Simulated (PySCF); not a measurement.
## Substituent effects on chemical shifts

Parent skeleton `[CH3:1][SiH:2]([Cl:3])[CH2:4][C:5]#[N:6]`; one hydrogen on atom 1 is replaced by X. Hydrogens on one atom are averaged.

No relativistic terms, one computed conformer, in vacuum, fast rotation and ring inversion assumed for equivalent nuclei. GIAO PBE0/pcSseg-1 shieldings; coordinates at the GFN2-xTB level; PySCF 2.14.

Referencing at the same level of theory: TMS for ¹³C, ²⁹Si, ¹H; ³⁵Cl against HCl; ¹⁵N vs NH3.

Known members:
```tsv
X	C1	Si2	Cl3	C4	C5	N6	H(C1)	H(Si2)	H(C4)
Cl	35.2	2.2	-29.8	2.8	119.1	299.6	3.35	5.33	2.14
vinyl	26.9	3.8	-26.3	2.9	120.5	298.6	2.21	5.37	1.96
CH2CN	12.8	6.3	-33.3	6.1	120.1	299.0	1.37	5.32	2.54
```

Four more derivatives gave (δ, ppm):
```json
{"compound": "1", "C1": "24.5", "Si2": "3.6", "Cl3": "-16.4", "C4": "3.8", "C5": "121.9", "N6": "299.5", "H(C1)": "2.23", "H(Si2)": "5.46", "H(C4)": "1.89"}
{"compound": "2", "C1": "42.9", "Si2": "-4.6", "Cl3": "-24.0", "C4": "4.5", "C5": "122.2", "N6": "299.7", "H(C1)": "3.02", "H(Si2)": "5.76", "H(C4)": "2.09"}
{"compound": "3", "C1": "15.3", "Si2": "7.3", "Cl3": "-37.5", "C4": "6.4", "C5": "120.9", "N6": "299.2", "H(C1)": "1.15", "H(Si2)": "5.12", "H(C4)": "1.72"}
{"compound": "4", "C1": "4.6", "Si2": "3.7", "Cl3": "-14.6", "C4": "4.6", "C5": "119.1", "N6": "301.7", "H(C1)": "2.16", "H(Si2)": "5.32", "H(C4)": "2.16"}
```

Their substituents are CH2SiH3, CH=NMe, CN, N(SiH3)2. Which is which?

Results:

1: X = CH=NMe (C/N=C\C[Si@H](Cl)CC#N); 2: X = N(SiH3)2 (N#CC[Si@H](Cl)CN([SiH3])[SiH3]); 3: X = CH2SiH3 (N#CC[Si@@H](Cl)CC[SiH3]); 4: X = CN (N#CC[SiH](Cl)CC#N).

Experimental scales use liquid or dissolved standards, which lie at an offset from isolated NH3 (liquid NH3: subtract about 20 ppm). Unscaled 15N shifts of sp2 nitrogen come out 20 to 40 ppm too high even then.

Run times: 7 timed runs behind this (PBE0/pcSseg-1 NMR shielding; inputs of 12 to 20 atoms) took 35 s to 2.1 min of wall time each (median 59 s), on one thread of various Arm Neoverse and Intel Xeon processors. The hosts were shared, so the times are rough.
